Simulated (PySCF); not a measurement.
Identify the unknown among the candidates.

All candidates are C4H12BP.

| technique | computed result |
| --- | --- |
| UV, strongest line | among the 10 lowest singlet transitions: S7 at 7.72 eV (161 nm, f = 0.155) [TDDFT CAM-B3LYP/def2-SVPD] |
| Triplet | lowest triplet excitation (Tamm–Dancoff): 4.22 eV [TDA CAM-B3LYP/def2-SVPD] |
| Rotational structure | rotational constants A, B, C: 5.009, 1.189, 0.996 GHz [PBE0-D3(BJ)/def2-SVP] |
| UV, first state | lowest singlet excitation: 5.18 eV (239 nm, f = 0.072) [TDDFT CAM-B3LYP/def2-SVPD] |
| XPS | P2p3/2 135.9, B1s 195.3, C1s 289.9, C1s 290.0, C1s 290.4, C1s 290.5, P1s 2149.4 eV [ΔSCF SCAN, pcX-2 on the ionised atom, pcseg-1 elsewhere, spin-free X2C, 2p3/2 from a spin–orbit splitting computed afterwards within the 2p shell] |
| 1H NMR | chemical shifts (computed TMS as zero) by class: 2.87 (2 H), 1.49 (2 H), 1.35 (2 H), 1.12 (3 H), 0.99 (3 H) ppm [GIAO KT2/pcSseg-1] |
| Valence photoelectron | vertical ionisation energy: 9.15 eV [ΔSCF CAM-B3LYP/def2-SVPD] |
| 13C NMR | chemical shifts (computed TMS as zero) by class: 38.5 (1 C), 23.2 (1 C), 19.5 (1 C), 13.9 (1 C) ppm [GIAO KT2/pcSseg-1] |

Gas-phase values; electronic properties from PySCF, density fitting. Levels stand in brackets. Isolated species at its PBE0-D3(BJ)/def2-SVP geometry (one conformer only). NMR classes are plain means over equivalent atoms (diastereotopic ones count apart unless rotation or inversion swaps them), as if these changed places fast.

Question: Which candidate is it?
A. `CB(C)P(C)C`
B. `CB(P)C(C)C`
C. `CCCB(C)P`
D. `[PH3+][BH2-]C1CCC1`
E. `CC(C)(C)BP`

Answer: C. It is `CCCB(C)P`. Numbering: `[CH3:1][CH2:2][CH2:3][B:4]([CH3:5])[PH2:6]`. 4 carbons fall into 4 classes; from least to most shielded: sp3 carbon bound to boron [C3] (38.5 ppm), chain CH2 carbon [C2] (23.2 ppm), methyl carbon [C1] (19.5 ppm), sp3 carbon bound to boron [C5] (13.9 ppm). Hydrogen classes from least to most shielded: 2 H on a three-coordinate phosphorus, P6 (2.87 ppm), 2 H on an sp3 carbon bound to boron, C3 (1.49 ppm, a mean of values up to 0.8 ppm apart in this geometry), 2 H on a chain CH2 carbon, C2 (1.35 ppm), 3 H on an sp3 carbon bound to boron, C5 (1.12 ppm), 3 H on a methyl carbon, C1 (0.99 ppm). The core levels belong to: P2p3/2 135.9 eV, three-coordinate phosphorus [P6]; B1s 195.3 eV, three-coordinate boron [B4]; C1s 289.9 eV, sp3 carbon bound to boron [C3]; C1s 290.0 eV, sp3 carbon bound to boron [C5]; C1s 290.4 eV, chain CH2 carbon [C2]; C1s 290.5 eV, methyl carbon [C1]; P1s 2149.4 eV, three-coordinate phosphorus [P6]. The hole state at 195.3 eV has ⟨S²⟩ = 0.83 against 0.75, so that value is less sure. The first electron is taken from the HOMO, whose largest Löwdin shares are 0.60 on the three-coordinate phosphorus, 0.17 on the three-coordinate boron and 0.06 on each of 2 atoms of one kind (P–H hydrogen). The optimised geometry has point group C1 and is an asymmetric top.

The others, at the same levels:
- `CB(P)C(C)C` fails: it has 3 carbon classes against 4; its computed 13C shifts are 33.1 (1 C), 19.8 (2 C), 17.5 (1 C) ppm, core binding energies are P2p3/2 135.9, B1s 195.2, C1s 289.9, C1s 290.0, C1s 290.4 (×2), P1s 2149.5 eV and 1H shifts are 2.88 (2 H), 1.55 (1 H), 1.16 (3 H), 0.96 (6 H) ppm.
- `CB(C)P(C)C` fails: it has 2 carbon classes against 4; its computed 13C shifts are 12.4 (2 C), 7.7 (2 C) ppm, 1H shifts are 1.34 (6 H), 0.91 (6 H) ppm and rotational constant A is 3.353 GHz (against 5.009 GHz).
- `[PH3+][BH2-]C1CCC1` fails: it has 3 carbon classes against 4; its computed 13C shifts are 31.8 (2 C), 25.1 (1 C), 22.0 (1 C) ppm, core binding energies are P2p3/2 138.0, B1s 193.6, C1s 289.1, C1s 289.7 (×2), C1s 289.8, P1s 2151.7 eV and 1H shifts are 3.92 (3 H), 2.41 (2 H), 2.23 (1 H), 2.21 (1 H), 1.83 (2 H), 1.82 (2 H), 1.76 (1 H) ppm.
- `CC(C)(C)BP` fails: it has 2 carbon classes against 4; its computed 13C shifts are 33.7 (1 C), 27.8 (3 C) ppm, 1H shifts are 8.05 (1 H), 3.35 (2 H), 1.02 (9 H) ppm and lowest singlet excitation is 4.95 eV (251 nm, f = 0.077) (against 5.18 eV).

Each candidate is one conformer, not necessarily the lowest. Dipoles, sizes and rotational constants follow the conformer. The torsions of the flexible species, by atom-mapped SMILES:
- `[CH3:1][CH2:2][CH2:3][B:4]([CH3:5])[PH2:6]`: C1–C2–C3–B4 -176°, C2–C3–B4–C5 20°, H–P6–B4–C3 -138°, H–P6–B4–C3 -38°
- `[CH3:1][B:2]([PH2:3])[CH:4]([CH3:5])[CH3:6]`: C1–B2–C4–C5 147°, H–P3–B2–C1 46°, H–P3–B2–C1 147°
- `[CH3:1][B:2]([CH3:3])[P:4]([CH3:5])[CH3:6]`: C1–B2–P4–C5 150°
- `[PH3+:1][BH2-:2][CH:3]1[CH2:4][CH2:5][CH2:6]1`: P1–B2–C3–C4 -70°
- `[CH3:1][C:2]([CH3:3])([CH3:4])[BH:5][PH2:6]`: C1–C2–B5–P6 18°, H–P6–B5–C2 -48°, H–P6–B5–C2 -151°

Timing: 12 timed runs behind this (inputs of 18 atoms) needed 25 s to 4 min of wall time each (median 90 s), on one thread of various Arm Neoverse processors. Of these: KT2/pcSseg-1 NMR shielding (5 runs), 25 to 52 s each; PBE0-D3(BJ)/def2-SVP geometry optimisation (2 runs), 1.7 to 2.8 min each; TDDFT CAM-B3LYP/def2-SVPD (2 runs), 2.7 to 4 min each. This isn't a like-for-like benchmark. The hosts were shared with other jobs.
